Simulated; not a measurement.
Results at the PBE0-D4/def2-TZVP geometry: LUMO energy (PBE/def2-TZVPP) -0.02 eV; size of the dipole moment (PBE/def2-TZVPP) 1.27 D; LUMO energy (ωB97M-V/def2-TZVPP) 2.50 eV.

Each molecule was computed in one conformer, which needn't be the lowest.

(1) Which molecule gave them?
A. `N[SiH](Cl)Br`
B. `CC[SiH](Cl)OC`
C. `CC(C)O[SiH2]Cl`
D. `N[Si](O)(F)F`

## Answers

(1) B. The others give `CC(C)O[SiH2]Cl`: -0.30, 1.73, 2.25; `N[Si](O)(F)F`: -0.44, 3.11, 1.87; `N[SiH](Cl)Br`: -0.65, 2.31, 1.98.

Wall-clock times of runs on species here: PBE0-D4/def2-TZVP vibrational analysis (2 runs), 90 s to 1.7 min each. They ran on 2 to 4 threads of Arm Neoverse V1 (where recorded). Some shared hosts; development build.
